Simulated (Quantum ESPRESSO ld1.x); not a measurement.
Coherent X-ray form factor from a spherical all-electron density. Method: scalar-relativistic Kohn-Sham, LDA (Slater exchange, VWN5 correlation), spin-polarised, spherical densities, point nucleus; computed with ld1.x of Quantum ESPRESSO 7.5.

| sin(theta)/lambda (1/angstrom) | f0 (electrons) |
|---|---|
| 0.05 | 59.910 |
| 0.1 | 59.640 |
| 0.15 | 59.194 |
| 0.2 | 58.579 |
| 0.25 | 57.801 |
| 0.3 | 56.872 |
| 0.4 | 54.604 |
| 0.5 | 51.885 |
| 0.6 | 48.837 |
| 0.8 | 42.254 |
| 1 | 35.762 |
| 1.25 | 28.728 |
| 1.5 | 23.373 |
| 2 | 17.118 |

The species is in the configuration that NIST lists as its ground one. Which atom or ion scatters so?

Answer. The protactinium ion Pa31+, [Kr] 4d10 4f14. Extrapolating in s^2 from the first two rows gives f0(0) = 60.0, near the electron count 60; among species with that count, the fall with angle is slower the higher Z, and the table is that of Z = 91; from so few rows the species is fixed only to a neighbour or two.

Timing: the run behind this needed 0.84 s on one thread (processor not recorded).
